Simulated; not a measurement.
All-electron atom: the argon ion Ar2+ in [Ne] 3s2 3p3 4f1 (not the ground configuration).

All-electron calculation, scalar-relativistic Kohn-Sham, LDA (Slater exchange, Perdew-Wang correlation), spin-polarised, spherical densities, point nucleus; open shells are filled with parallel spins first. Program: a radial shooting solver on a logarithmic mesh with Libxc functionals.

Energy parts (eV):
| part | energy |
|---|---|
| total | -14285.847 |
| kinetic | 14353.377 |
| electron-nucleus | -33524.231 |
| Hartree | 5651.186 |
| exchange-correlation | -766.180 |

Orbitals (lengths in bohr, moments of r in powers of bohr; <r^-3> diverges for s and p1/2):
| orbital | occ. | eigenvalue (eV) | <r^-3> | <r^2> |
|---|---|---|---|---|
| 1s up | 1 | -3154.702 | - | 0.009937 |
| 1s down | 1 | -3153.854 | - | 0.009934 |
| 2s up | 1 | -338.6320 | - | 0.2045 |
| 2s down | 1 | -337.7222 | - | 0.2038 |
| 2p up | 3 | -272.8575 | 127.2 | 0.1762 |
| 2p down | 3 | -271.7360 | 127.2 | 0.1755 |
| 3s up | 1 | -61.5689 | - | 1.902 |
| 3s down | 1 | -57.3787 | - | 1.943 |
| 3p up | 3 | -46.0400 | 14.57 | 2.245 |
| 3p down | 0 | -42.0423 | 14.15 | 2.336 |
| 3d up | 0 | -23.8652 | 0.9799 | 3.359 |
| 3d down | 0 | -20.5088 | 0.9091 | 3.805 |
| 4s up | 0 | -17.9260 | - | 11.90 |
| 4s down | 0 | -16.4957 | - | 12.52 |
| 4f up | 1 | -6.4723 | 0.01524 | 34.37 |
| 4f down | 0 | -5.6650 | 0.01187 | 40.47 |

The highest occupied level is 4f up at -6.472 eV. The configuration is held as typed, so some empty levels lie below it. Summed over all electrons, <r^2> = 46.44 bohr^2, which gives a Langevin (diamagnetic) susceptibility term of -36.8 x 10^-6 cm^3/mol. Spin moment in Bohr magnetons: 4. The density falls to 0.001 e/bohr^3 at r = 3.76 bohr.

Cost: the run behind this took 0.17 s of wall time on one thread (processor not recorded).
